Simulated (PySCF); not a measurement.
Isomers of C3H6S. All species are isolated molecules in the gas phase. One relaxed conformer stands for each flexible species; it need not be the lowest. Strings in code marks are SMILES.

Excitations are Tamm–Dancoff values on a coarser integration grid. The basis has no diffuse functions, so Rydberg states are missing or too high.

A: `C/C=C/S` (C–C–S–H torsion 0°)
B: `C=C(C)S` (C–C–S–H torsion 0°)
C: `C1CC1S` (H–S–C–C torsion 37°)
D: `C(=S)CC` (C–C–C–S torsion 120°)
E: `C1CSC1`
F: `C=CCS` (C–C–C–S torsion -119°, C–C–S–H torsion 57°)

Task: Put the candidates in order of HOMO, lowest first, for PySCF with ωB97X-D3(BJ)/def2-TZVP // PBE0-D3(BJ)/def2-TZVP.

Result: F (-9.30 eV), C (-8.91 eV), D (-8.86 eV), B (-8.77 eV), E (-8.71 eV), A (-8.52 eV)
